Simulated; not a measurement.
Other settings, tried on [Mn(bpy)2]2+ (C20H16MnN4²⁺).

```yaml
crystal:
  periodic: [false, false, false]
  atoms:
    - {symbol: Mn, position_ang: [0.000719, 0.001760, -0.001011]}
    - {symbol: N, position_ang: [0.553590, 0.003960, 2.029550]}
    - {symbol: C, position_ang: [-0.291167, 0.006671, 3.077461]}
    - {symbol: C, position_ang: [0.154407, 0.010431, 4.396499]}
    - {symbol: C, position_ang: [1.531284, 0.011869, 4.630416]}
    - {symbol: C, position_ang: [2.410160, 0.008855, 3.545507]}
    - {symbol: C, position_ang: [1.897305, 0.004757, 2.243525]}
    - {symbol: C, position_ang: [2.752020, 0.000859, 1.031101]}
    - {symbol: C, position_ang: [4.150625, -0.002255, 1.076652]}
    - {symbol: C, position_ang: [4.877151, -0.006406, -0.115654]}
    - {symbol: C, position_ang: [4.194178, -0.007577, -1.333871]}
    - {symbol: C, position_ang: [2.802111, -0.004203, -1.310337]}
    - {symbol: N, position_ang: [2.098960, -0.000159, -0.162589]}
    - {symbol: H, position_ang: [-1.362091, 0.005670, 2.847530]}
    - {symbol: H, position_ang: [-0.565863, 0.012456, 5.217756]}
    - {symbol: H, position_ang: [1.922206, 0.015253, 5.651517]}
    - {symbol: H, position_ang: [3.486449, 0.009959, 3.722271]}
    - {symbol: H, position_ang: [4.678738, -0.001789, 2.030980]}
    - {symbol: H, position_ang: [5.970239, -0.008909, -0.090560]}
    - {symbol: H, position_ang: [4.725661, -0.010972, -2.288213]}
    - {symbol: H, position_ang: [2.225730, -0.004768, -2.241752]}
    - {symbol: N, position_ang: [-1.329269, 1.340615, -0.932450]}
    - {symbol: C, position_ang: [-1.262230, 2.683962, -0.880519]}
    - {symbol: C, position_ang: [-2.184038, 3.503722, -1.526046]}
    - {symbol: C, position_ang: [-3.213112, 2.899776, -2.251819]}
    - {symbol: C, position_ang: [-3.285353, 1.506536, -2.307665]}
    - {symbol: C, position_ang: [-2.326785, 0.739552, -1.636069]}
    - {symbol: C, position_ang: [-2.322711, -0.743806, -1.638286]}
    - {symbol: C, position_ang: [-3.277122, -1.514078, -2.312043]}
    - {symbol: C, position_ang: [-3.196755, -2.907057, -2.260876]}
    - {symbol: C, position_ang: [-2.163978, -3.507459, -1.537413]}
    - {symbol: C, position_ang: [-1.246769, -2.684524, -0.889389]}
    - {symbol: N, position_ang: [-1.321729, -1.341441, -0.936728]}
    - {symbol: H, position_ang: [-0.439195, 3.114530, -0.300046]}
    - {symbol: H, position_ang: [-2.092566, 4.590112, -1.458010]}
    - {symbol: H, position_ang: [-3.957487, 3.507792, -2.773093]}
    - {symbol: H, position_ang: [-4.086744, 1.029457, -2.873190]}
    - {symbol: H, position_ang: [-4.081582, -1.039788, -2.875545]}
    - {symbol: H, position_ang: [-3.937741, -3.517639, -2.783968]}
    - {symbol: H, position_ang: [-2.066202, -4.593521, -1.473010]}
    - {symbol: H, position_ang: [-0.421054, -3.112201, -0.310572]}
basis:
  gaussian: {orbitals: "6-31G*", fitting: {mean_field: def2-universal-jkfit}}
total_charge: 2
magnetization: {spin_polarized: true, initial_magnetization: 7}
hamiltonian: {xc: {name: revPBE0}}
scf: {lower_state_search: off}
output: {forces: true}
```

```sh
$ dft run in.yaml --threads 2 --pin off --events-out ev --progress --plain --max-ram 22528MiB --backend cuda --devices 0, --max-vram 18GiB
```

Shortened log:

```
Functional definition: revPBE0
2360 factors; integrals over basis functions are off by at most 2.6e-1 eV
mean field evaluation 1: about -58224.0555 eV, gradient 7.1e1 eV
mean field evaluation 2: about -58177.3946 eV, gradient 1.1e2 eV
mean field evaluation 4: about -58244.3627 eV, gradient 2.3e1 eV
mean field evaluation 8: about -58249.4886 eV, gradient 5.0e0 eV
mean field evaluation 16: about -58250.1061 eV, gradient 1.1e-1 eV
mean field evaluation 32: about -58250.1063 eV, gradient 8.9e-5 eV
mean field -58250.10628880 eV, -2140.6519227732 hartree, gradient 6.3e-6 eV, S^2 15.779346; 0 other end points of the search recorded, 0 dependent functions left out
reference -58250.10635603 eV, -2140.6519252439 hartree; 97, 90 occupied and 331, 338 virtual orbitals, 2360 factors
Total energy: -58250.10635603 eV, -2140.6519252439 hartree
Atom 0 force    -0.144050     0.000139    -0.101898 eV/Å
Atom 1 force     0.106190     0.001065     0.235418 eV/Å
Atom 2 force    -0.052488    -0.000454     0.060469 eV/Å
Atom 3 force    -0.107556     0.001469     0.135243 eV/Å
Atom 4 force     0.009372    -0.000416     0.116178 eV/Å
Atom 5 force     0.127855     0.000493    -0.032729 eV/Å
Atom 6 force    -0.168340     0.000385     0.309051 eV/Å
Atom 7 force     0.234179    -0.001633    -0.262384 eV/Å
Atom 8 force     0.012161     0.000461     0.131596 eV/Å
Atom 9 force     0.112511    -0.001024    -0.030264 eV/Å
Atom 10 force     0.091173     0.000493    -0.146818 eV/Å
Atom 11 force     0.039370    -0.000486    -0.069741 eV/Å
Atom 12 force     0.257351     0.000251     0.020625 eV/Å
Atom 13 force     0.296610     0.000305     0.050402 eV/Å
Atom 14 force     0.184949    -0.000506    -0.196370 eV/Å
Atom 15 force    -0.094008    -0.001085    -0.247431 eV/Å
Atom 16 force    -0.276731     0.000028    -0.010142 eV/Å
Atom 17 force    -0.102468    -0.000125    -0.257284 eV/Å
Atom 18 force    -0.264618     0.000565    -0.005411 eV/Å
Atom 19 force    -0.122807     0.001122     0.240141 eV/Å
Atom 20 force     0.147051     0.000143     0.262491 eV/Å
Atom 21 force     1.623659     1.592397     1.148077 eV/Å
Atom 22 force     0.409299    -1.225017     0.282890 eV/Å
Atom 23 force     0.081282     1.072344     0.061514 eV/Å
Atom 24 force    -0.987904    -1.062479    -0.698972 eV/Å
Atom 25 force    -1.463601     2.072043    -1.021595 eV/Å
Atom 26 force     0.056498    -4.582136     0.023035 eV/Å
Atom 27 force     0.030307     4.581977     0.036896 eV/Å
Atom 28 force    -1.451507    -2.076738    -1.027645 eV/Å
Atom 29 force    -0.993880     1.058711    -0.694818 eV/Å
Atom 30 force     0.087630    -1.071883     0.057184 eV/Å
Atom 31 force     0.401570     1.226043     0.287579 eV/Å
Atom 32 force     1.632529    -1.586915     1.142037 eV/Å
Atom 33 force    -0.210597    -0.110141    -0.148785 eV/Å
Atom 34 force    -0.021423    -0.273164    -0.015807 eV/Å
Atom 35 force     0.195356    -0.173584     0.136287 eV/Å
Atom 36 force     0.182278     0.177847     0.129150 eV/Å
Atom 37 force     0.183469    -0.177141     0.128139 eV/Å
Atom 38 force     0.194049     0.174176     0.137054 eV/Å
Atom 39 force    -0.023054     0.273065    -0.015040 eV/Å
Atom 40 force    -0.211669     0.109404    -0.148326 eV/Å
Dipole moment:    -0.009809    -0.000033    -0.006785 e Å
Checks for a lower state left out: stability, starts, cluster_reference, orbital_swaps, neighbouring_geometries, increment
```

Run time 7.5 s (2 threads of AMD EPYC 7R13 on a shared host and a share (18 GiB) of an NVIDIA H100 80GB HBM3).

The 6-31G sets use Cartesian d functions.

The dipole of an ion depends on the origin.
